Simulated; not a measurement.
Pa20+, 71 electrons, occupied as [Xe] 4f14 5d3. Calculated with a radial shooting solver on a logarithmic mesh with Libxc functionals: Dirac Kohn-Sham, LB94 model potential, spin-unpolarised, spherical densities, finite nucleus; open shells fill j = l - 1/2 first; Fermi nuclear charge, rms radius 5.6995 fm.

Normalised radial functions P(r) = r R(r) (large component), r in bohr:

r	4d5/2	4f5/2
0.0009424	0.0000	0.0000
0.001227	0.0001	0.0000
0.001611	0.0001	0.0000
0.002097	0.0003	0.0000
0.002753	0.0006	0.0000
0.003585	0.0012	0.0000
0.004705	0.0026	0.0000
0.006127	0.0053	0.0001
0.008042	0.0111	0.0002
0.01047	0.0223	0.0005
0.01374	0.0449	0.0013
0.0179	0.0861	0.0032
0.02349	0.1619	0.0079
0.03059	0.2849	0.0189
0.04015	0.4775	0.0445
0.05228	0.7241	0.0974
0.06862	0.9850	0.2055
0.08936	1.1185	0.3933
0.1173	0.9413	0.6982
0.1527	0.3293	1.0886
0.2005	-0.6508	1.4941
0.261	-1.5281	1.7331
0.3426	-1.8623	1.6790
0.4461	-1.5146	1.3237
0.5856	-0.8285	0.8007
0.7625	-0.3034	0.3626
1.001	-0.0642	0.1078
1.303	-0.0075	0.0199
1.711	-0.0003	0.0017
2.228	0.0000	0.0001

4d5/2: eigenvalue -1115.8 eV, 1 radial node at r = 0.168 bohr, <r> = 0.366 bohr, 90 % of the charge inside 0.541 bohr. 4f5/2: eigenvalue -792.01 eV, 0 radial nodes, <r> = 0.354 bohr, 90 % of the charge inside 0.547 bohr.

Run time: the calculation behind this took 0.16 s (wall time) on one thread (processor not recorded).
